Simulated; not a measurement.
Hf, triplet (core potentials on Hf). Base run: B3LYP/def2-SVP run with an electronic-structure code.

Geometry (Å):
```xyz
1

Hf     0.0000     0.0000     0.0000
```
Charge 0, spin multiplicity 3.
Orbitals are unrestricted.
All else is at the program's defaults.
Base energy -47.87656 Eh.

The base run was repeated with changes; each row names its change, and settings that it needs were set with it.

```json
[
 {"change": "base", "ΔE vs base (eV)": "0.00", "<S^2>": "2.003"},
 {"change": "charge = 0; multiplicity = 5; reference = restricted open-shell", "ΔE vs base (eV)": "1.51", "<S^2>": "6.000"},
 {"change": "charge = 1; multiplicity = 2", "ΔE vs base (eV)": "…", "<S^2>": "…"},
 {"change": "charge = -1; multiplicity = 2", "ΔE vs base (eV)": "…", "<S^2>": "…"},
 {"change": "charge = 0; multiplicity = 5", "ΔE vs base (eV)": "1.49", "<S^2>": "6.001"},
 {"change": "charge = 2; multiplicity = 3", "ΔE vs base (eV)": "21.45", "<S^2>": "2.001"},
 {"change": "charge = 2; multiplicity = 3; reference = restricted open-shell", "ΔE vs base (eV)": "21.47", "<S^2>": "2.000"},
 {"change": "charge = 1; multiplicity = 4", "ΔE vs base (eV)": "7.16", "<S^2>": "3.751"},
 {"change": "charge = 0; multiplicity = 7; reference = restricted open-shell", "ΔE vs base (eV)": "30.17", "<S^2>": "12.000"},
 {"change": "charge = 0; multiplicity = 7", "ΔE vs base (eV)": "30.15", "<S^2>": "12.001"},
 {"change": "charge = -1; multiplicity = 2; reference = restricted open-shell", "ΔE vs base (eV)": "…", "<S^2>": "0.750"},
 {"change": "reference = restricted open-shell", "ΔE vs base (eV)": "0.02", "<S^2>": "2.000"},
 {"change": "charge = 0; multiplicity = 1", "ΔE vs base (eV)": "…", "<S^2>": "…"}
]
```

Task: Some entries are withheld; supply them.

Result: 
- charge = 1; multiplicity = 2, ΔE vs base (eV): 6.82
- charge = 1; multiplicity = 2, <S^2>: 1.235
- charge = -1; multiplicity = 2, ΔE vs base (eV): 0.56
- charge = -1; multiplicity = 2, <S^2>: 1.793
- charge = -1; multiplicity = 2; reference = restricted open-shell, ΔE vs base (eV): 1.05
- charge = 0; multiplicity = 1, ΔE vs base (eV): 1.09
- charge = 0; multiplicity = 1, <S^2>: 0.000

All states are at the same geometry, so the differences are vertical. The singlet row is a closed-shell solution, which does not describe the lowest singlet term of the open-shell 5d² atom; a broken-symmetry solution may lie lower. Another spin state of an ion may lie lower. Anions depend strongly on diffuse functions, and one that lies above the neutral species isn't bound at this level. A row whose <S^2> is well above S(S+1) is a mixture of spin states.
